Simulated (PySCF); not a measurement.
C$_{6}$H$_{4}$Cl, charge +1, singlet, geometry from GFN2-xTB (a state made from the parent by changing its charge); HF/STO-3G in PySCF.

The PySCF input:
```python
from pyscf import gto, scf

mol = gto.Mole()
mol.atom = '''
    Cl    1.93825069    1.04882747    0.02645322
    C     0.45458217    0.24089651    0.00614659
    C     0.46445102   -1.19249117   -0.00999275
    C    -0.76461497   -1.66688391   -0.02461017
    C    -2.01873151   -1.25018804   -0.02933668
    C    -1.96135740    0.16892572   -0.01285265
    C    -0.78457867    0.88006295    0.00404910
    H     1.38960991   -1.74343539   -0.00926089
    H    -2.94210276   -1.79994508   -0.04250556
    H    -2.92020087    0.67064053   -0.01439491
    H    -0.81607190    1.96074060    0.01603603
'''
mol.basis = 'sto-3g'
mol.charge = 1
mol.verbose = 5
mol.build()

mf = scf.RHF(mol)
mf.kernel()
```

It wrote (shortened):

```
PySCF version 2.14.0

[INPUT] verbose = 5
[INPUT] max_memory = 4000
[INPUT] num. atoms = 11
[INPUT] num. electrons = 56
[INPUT] charge = 1
[INPUT] spin (= nelec alpha-beta = 2S) = 0
[INPUT] symmetry False subgroup None
[INPUT] Mole.unit = angstrom
[INPUT] Symbol           X                Y                Z      unit          X                Y                Z       unit  Magmom
[...]
[INPUT] ---------------- BASIS SET ----------------
[INPUT] l, kappa, [nprim/nctr], expnt,             c_1 c_2 ...
[INPUT] C
[...]
                                13.045096         0.53532814
                                3.5305122         0.44463454
[...]
                                0.6834831         0.39951283
                                0.2222899         0.70011547
[...]
                                0.6834831         0.60768372
                                0.2222899         0.39195739
[INPUT] Cl
[...]
                                109.5358542       0.5353281423
                                29.64467686       0.4446345422
[...]
                                9.053563477       0.3995128261
                                2.944499834       0.7001154689
[...]
                                0.5940934274      0.2255954336
                                0.232524141       0.900398426
[...]
                                9.053563477       0.6076837186
                                2.944499834       0.3919573931
[...]
                                0.5940934274      0.5951670053
                                0.232524141       0.462001012
[INPUT] H
[...]
                                0.62391373        0.53532814
                                0.1688554         0.44463454

nuclear repulsion = 308.471908694412
number of shells = 27
number of NR pGTOs = 129
number of NR cGTOs = 43
basis = sto-3g
ecp = {}

******** <class 'pyscf.scf.hf.RHF'> ********
method = RHF
initial guess = minao
damping factor = 0
level_shift factor = 0
DIIS = <class 'pyscf.scf.diis.CDIIS'>
diis_start_cycle = 1
diis_space = 8
diis_damp = 0
SCF conv_tol = 1e-09
SCF conv_tol_grad = None
SCF max_cycles = 50
direct_scf = True
direct_scf_tol = 1e-13
Set gradient conv threshold to 3.16228e-05
Initial guess from minao.
E1 = -1544.5816174549323  E2 = 552.838320366636  Ecoul = 614.0616651390577  Exc = -61.22334477242168
init E= -683.271388393884
cond(S) = 15.664330005554996
[...]
  mo_energy =
[-1.03961576e+02 -1.11204954e+01 -1.11166905e+01 -1.11140580e+01
 -1.11124522e+01 -1.11053641e+01 -1.10955343e+01 -1.06101150e+01
 -8.04913869e+00 -8.04633035e+00 -8.04632336e+00 -1.69190077e+00
 -1.38671849e+00 -1.28051014e+00 -1.13280458e+00 -8.84441585e-01
 -8.20976872e-01 -6.73132664e-01 -5.94822058e-01 -5.46607077e-01
 -5.30024688e-01 -4.88533738e-01 -4.11347795e-01 -3.97670948e-01
 -3.92529677e-01 -3.67043321e-01 -2.12043593e-01 -1.90009143e-01
 -2.98061015e-02  1.23465704e-01  1.70407388e-01  2.56425464e-01
  3.63114921e-01  4.61921865e-01  5.14742576e-01  5.27127261e-01
  5.64566200e-01  7.04461672e-01  7.15469343e-01  7.63591521e-01
  8.58831750e-01  1.00407767e+00  1.07555767e+00]
E1 = -1533.6359763881228  E2 = 544.323294899364  Ecoul = 603.9743757617999  Exc = -59.65108086243595
cycle= 1 E= -680.840772794347  delta_E= 2.43  |g|= 0.506  |ddm|= 4.76
[...]
  mo_energy =
[-1.03803809e+02 -1.16588716e+01 -1.15438380e+01 -1.14318080e+01
 -1.14292683e+01 -1.13785757e+01 -1.12949380e+01 -1.04965950e+01
 -7.94110645e+00 -7.93445413e+00 -7.93444613e+00 -1.51068696e+00
 -1.36094615e+00 -1.30518391e+00 -1.21192443e+00 -1.08572475e+00
 -1.04292625e+00 -9.53012465e-01 -9.26366826e-01 -8.56036004e-01
 -8.47425634e-01 -8.11244839e-01 -7.49862030e-01 -6.89206592e-01
 -6.80776567e-01 -6.20939995e-01 -5.38041482e-01 -5.16062460e-01
 -2.73610172e-01 -9.74158492e-02 -6.66173526e-02  1.62302382e-01
  1.62850853e-01  2.72105536e-01  3.51394413e-01  3.62274790e-01
  4.25487177e-01  4.91913580e-01  5.35154469e-01  5.70239623e-01
  6.43146902e-01  7.63619374e-01  7.85926985e-01]
[...]
  4.72916156e-01  5.41417997e-01  5.82523623e-01  6.07345915e-01
  7.02118558e-01  8.29592294e-01  8.58210969e-01]
E1 = -1534.7255130915664  E2 = 545.2898385349513  Ecoul = 604.9585159722478  Exc = -59.66867743729654
cycle= 9 E= -680.963765862203  delta_E= -1.87e-07  |g|= 0.000134  |ddm|= 0.00137
[...]
  mo_energy =
[-1.03945811e+02 -1.14612155e+01 -1.13721737e+01 -1.13552675e+01
 -1.13529299e+01 -1.13232322e+01 -1.13033624e+01 -1.06190940e+01
 -8.06368168e+00 -8.05714481e+00 -8.05705309e+00 -1.41868271e+00
 -1.30870120e+00 -1.24370119e+00 -1.19347904e+00 -1.03918350e+00
 -9.93668568e-01 -9.18661360e-01 -8.77237474e-01 -8.10594952e-01
 -7.99035431e-01 -7.81127315e-01 -7.33644047e-01 -7.04052467e-01
 -6.55733289e-01 -5.93733788e-01 -5.70756637e-01 -5.19891883e-01
 -1.57215470e-01 -2.76720353e-02  8.69718799e-04  1.91830823e-01
  2.23672103e-01  3.51195175e-01  3.86344973e-01  4.23163262e-01
  4.72913442e-01  5.41401728e-01  5.82513704e-01  6.07343059e-01
  7.02121423e-01  8.29586769e-01  8.58209770e-01]
E1 = -1534.725749261966  E2 = 545.2900746856001  Ecoul = 604.9587511777363  Exc = -59.66867649213623
cycle= 10 E= -680.963765881954  delta_E= -1.98e-08  |g|= 4.78e-05  |ddm|= 0.000486
[...]
  mo_energy =
[-1.03945800e+02 -1.14612292e+01 -1.13721489e+01 -1.13552585e+01
 -1.13529517e+01 -1.13232436e+01 -1.13033581e+01 -1.06190827e+01
 -8.06367040e+00 -8.05713352e+00 -8.05704190e+00 -1.41868446e+00
 -1.30869483e+00 -1.24370580e+00 -1.19347532e+00 -1.03918340e+00
 -9.93668923e-01 -9.18664498e-01 -8.77241140e-01 -8.10596381e-01
 -7.99033340e-01 -7.81129001e-01 -7.33643617e-01 -7.04046856e-01
 -6.55727640e-01 -5.93726843e-01 -5.70758812e-01 -5.19889305e-01
 -1.57222259e-01 -2.76725972e-02  8.69224746e-04  1.91842202e-01
  2.23672475e-01  3.51189717e-01  3.86341803e-01  4.23162330e-01
  4.72912077e-01  5.41399825e-01  5.82516575e-01  6.07341270e-01
  7.02121344e-01  8.29585112e-01  8.58205157e-01]
E1 = -1534.7257611592631  E2 = 545.2900865810202  Ecoul = 604.9587615481028  Exc = -59.66867496708255
cycle= 11 E= -680.963765883831  delta_E= -1.88e-09  |g|= 1.75e-05  |ddm|= 0.000133
[...]
  mo_energy =
[-1.03945797e+02 -1.14612236e+01 -1.13721461e+01 -1.13552722e+01
 -1.13529522e+01 -1.13232324e+01 -1.13033673e+01 -1.06190805e+01
 -8.06366816e+00 -8.05713121e+00 -8.05703965e+00 -1.41868464e+00
 -1.30869455e+00 -1.24370515e+00 -1.19347596e+00 -1.03918318e+00
 -9.93668967e-01 -9.18667489e-01 -8.77241785e-01 -8.10595475e-01
 -7.99033935e-01 -7.81128788e-01 -7.33644891e-01 -7.04045369e-01
 -6.55727283e-01 -5.93725738e-01 -5.70758374e-01 -5.19889921e-01
 -1.57220797e-01 -2.76736329e-02  8.69621371e-04  1.91843824e-01
  2.23672171e-01  3.51187097e-01  3.86340912e-01  4.23160839e-01
  4.72912338e-01  5.41397605e-01  5.82515622e-01  6.07341390e-01
  7.02122079e-01  8.29584193e-01  8.58204225e-01]
E1 = -1534.7257763085377  E2 = 545.2901017300619  Ecoul = 604.9587768650006  Exc = -59.66867513493867
cycle= 12 E= -680.963765884064  delta_E= -2.33e-10  |g|= 2.67e-06  |ddm|= 6.01e-05
[...]
  mo_energy =
[-1.03945799e+02 -1.14612239e+01 -1.13721458e+01 -1.13552709e+01
 -1.13529525e+01 -1.13232320e+01 -1.13033664e+01 -1.06190818e+01
 -8.06366951e+00 -8.05713254e+00 -8.05704099e+00 -1.41868459e+00
 -1.30869466e+00 -1.24370510e+00 -1.19347598e+00 -1.03918293e+00
 -9.93668987e-01 -9.18667150e-01 -8.77241588e-01 -8.10595242e-01
 -7.99033680e-01 -7.81128657e-01 -7.33644630e-01 -7.04045518e-01
 -6.55727585e-01 -5.93726464e-01 -5.70758196e-01 -5.19890158e-01
 -1.57220940e-01 -2.76734158e-02  8.69847418e-04  1.91843466e-01
  2.23672446e-01  3.51187362e-01  3.86341252e-01  4.23160834e-01
  4.72912720e-01  5.41397904e-01  5.82515922e-01  6.07341680e-01
  7.02122388e-01  8.29584358e-01  8.58204498e-01]
E1 = -1534.7257740646585  E2 = 545.290099486179  Ecoul = 604.9587745066169  Exc = -59.668675020437945
Extra cycle  E= -680.963765884067  delta_E= -3.64e-12  |g|= 1.25e-06  |ddm|= 5.78e-06
converged SCF energy = -680.963765884067
```
